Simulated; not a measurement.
Reactions of `BCC(C)=S`.

Computed with an electronic-structure code on PBE0-D4/def2-TZVP structures; ΔE is electronic, products minus reactants. CBS: MP2 limit from def2 TZ/QZ plus the TZ coupled-cluster correction, frozen cores. This one scheme is used for every species. DFT in def2-TZVPP. B3LYP here is the variant with VWN-RPA as its local correlation; programs differ in this. For Ga, Se outer-core shells are correlated without core-valence functions, which leaves a few kJ/mol of doubt a bond. Scalar relativity is left out up to krypton. Each species was taken in one conformer, which may not be the lowest.

```csv
reaction,B3LYP-D4 (kcal/mol),B2PLYP (kcal/mol),CCSD(T)/CBS(def2) (kcal/mol)
`BCC(C)=S` + `[CH3][GaH2]` → `B[CH2][GaH][CH3]` + `CC=S`,-11.0,-11.8,-12.3
`BCC(C)=S` + H₂Se → `CC(=S)[SeH]` + `BC`,-2.3,-2.4,-1.0
`BCC(C)=S` + `[OH][Al]([F])[SH]` → `BC[O][Al]([F])[SH]` + `CC=S`,18.4,19.2,21.2
`BCC(C)=S` + H₂ → `CC=S` + `BC`,-9.3,-10.9,-8.8
```

Largest T1 diagnostic: 0.016, for `CC=S`.

Wall times of runs on species here: PBE0-D4/def2-TZVP vibrational analysis (6 runs), 0.15 s to 2.2 min each. They ran on 2 to 4 threads of AMD EPYC 7R13 or Arm Neoverse V1 (where recorded). Some shared hosts; development build.
